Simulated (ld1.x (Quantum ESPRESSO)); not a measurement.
Pa (Z = 91): from the effect back to the setting (TM)

Base potential:

| Item | Value |
| --- | --- |
| Element | protactinium |
| Generator | ld1.x (Quantum ESPRESSO) 7.5 |
| Type | norm-conserving Troullier–Martins (Kleinman–Bylander form) |
| Functional | PBEsol |
| Relativity | scalar-relativistic |
| Frozen core | [Xe] 4f14 5d10 |
| Valence charge | 13 |
| Reference configuration | 5f2 6s2 6p6 6d1 7s0 7p0 (charge +2) |
| Partial waves | 6p (bound): rc 2.30 bohr; 6d (bound): rc 3.60 bohr; 5f (bound): rc 1.10 bohr; 6s (bound): rc 2.05 bohr |
| Local potential | the s channel |
| Core correction | Bessel-smoothed model core, default radius (core density twice the valence density) |

Cutoffs, loose and tight: the cutoffs (Ry, on a coarse ladder) from which the occupation-weighted sum of valence levels, in a spherical-Bessel basis at the reference potential, stays within 10 and 1 mRy of its value at 400 Ry. They do not see the model core or the augmentation charge, which bear on the density cutoff. Test errors are all-electron minus pseudo excitation energies from the reference, over the configurations 5f2 6s2 6p6 6d1 7s2 7p0; 5f2 6s2 6p6 6d1 7s1 7p0; 5f2 6s2 6p6 6d0 7s0 7p0; 5f1 6s2 6p6 6d1 7s2 7p0; 5f1 6s2 6p6 6d2 7s2 7p0; 5f2 6s2 6p6 6d1 7s1 7p1; 5f2 6s2 6p6 6d1.5 7s1.5 7p0; variants that change the core or the reference have their own tests. The largest error is taken over the tests solved by every variant that gives reliable tests at all, those not shown here included: 5f1 6s2 6p6 6d1 7s2 7p0; 5f1 6s2 6p6 6d2 7s2 7p0; 5f2 6s2 6p6 6d0 7s0 7p0.

Only the f radius is moved (1 further runs of the sweep failed or gave no value and are left out):

```tsv
f radius (bohr)	cutoff, loose	cutoff, tight	bound ghosts	largest test error (meV)
0.9	230 Ry	300 Ry	none	+1568
1.02	160 Ry	200 Ry	none	+1564
1.22	110 Ry	140 Ry	none	+1561
1.38	100 Ry	120 Ry	none	+1560
1.52	100 Ry	110 Ry	none	+1562
1.64	90 Ry	100 Ry	none	+1564
```

**Question.** One more run gave cutoff, loose: 120 Ry; cutoff, tight: 160 Ry; bound ghosts: none; largest test error (meV): +1561. Which value of the f radius was used?

**Answer.** 1.16 bohr. The tight cutoff moves one way along this sweep, from 300 Ry at 0.9 to 100 Ry at 1.64 bohr, which places the run between 1.02 and 1.22 bohr.

Cost: 8 timed runs behind this needed 6.1 to 18 s of wall time each (median 9.6 s), on one thread (processor not recorded).
